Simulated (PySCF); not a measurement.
Two species compared at the same levels of theory.

First species: trimethyl phosphate, C3H9O4P.
InChI=1S/C3H9O4P/c1-5-8(4,6-2)7-3/h1-3H3

Second species: C5H11N.
SMILES with atom numbers: `[NH2:1][CH:2]1[CH2:3][CH2:4][CH2:5][CH2:6]1` (hydrogens: H7, H8 on N1; H9 on C2; H10, H11 on C3; H12, H13 on C4; H14, H15 on C5; H16, H17 on C6)

Cartesian coordinates in Å at the PBE0-D3(BJ)/def2-TZVP level; atoms count from 1:
```
atom  x, y, z in Å
N1     2.153   -0.101    0.259
C2     0.759   -0.262    0.650
C3     0.025   -1.242   -0.290
C4    -1.008   -0.408   -1.043
C5    -1.430    0.627   -0.006
C6    -0.102    1.026    0.628
H7     2.205    0.288   -0.677
H8     2.614    0.564    0.870
H9     0.775   -0.675    1.663
H10   -0.488   -2.006    0.301
H11    0.732   -1.763   -0.937
H12   -0.543    0.099   -1.896
H13   -1.838   -1.001   -1.433
H14   -1.978    1.473   -0.428
H15   -2.081    0.156    0.739
H16   -0.211    1.477    1.617
H17    0.399    1.764   -0.008
```

Levels: B97-2/pcSseg-2 for HOMO energy, LUMO energy and HOMO–LUMO gap. Geometries: PBE0-D3(BJ)/def2-TZVP. Each structure is a single optimised conformer of the isolated species, non-relativistic unless stated; the electronic structure was computed with PySCF and density fitting.

The conformers computed, where there is a choice (atom-mapped SMILES and torsion angles):
- `[CH3:1][O:2][P:3](=[O:4])([O:5][CH3:6])[O:7][CH3:8]`: C1–O2–P3–O4 -43°, O2–P3–O5–C6 83°, O2–P3–O7–C8 -169°

The conformers of `NC1CCCC1` aren't listed.

Values for the first species:

```
HOMO energy   : -8.10 eV
LUMO energy   : 0.64 eV
HOMO–LUMO gap : 8.74 eV
```

(1) Estimate the same properties for the second species, and the change in each.

Answers

(1) 
```
     property     first    second  second less first
  HOMO energy  -8.10 eV  -6.43 eV           +1.67 eV
  LUMO energy   0.64 eV   0.58 eV           -0.06 eV
HOMO–LUMO gap   8.74 eV   7.01 eV           -1.73 eV
```

On the first:  The structure is a single PBE0-D3(BJ)/def2-TZVP conformer in the gas phase; no vibrational or solvent corrections.

On the second:  Isolated species at its PBE0-D3(BJ)/def2-TZVP geometry (one conformer only).

Timing: of two timed runs behind this (B97-2/pcSseg-2 NMR shielding; inputs of 17 atoms), the shorter took 38 s of wall time and the longer 2.3 min, on 1 to 2 threads of AMD EPYC 9R45 or Intel Xeon at 2.7 GHz. The hosts were shared, so the times are rough.
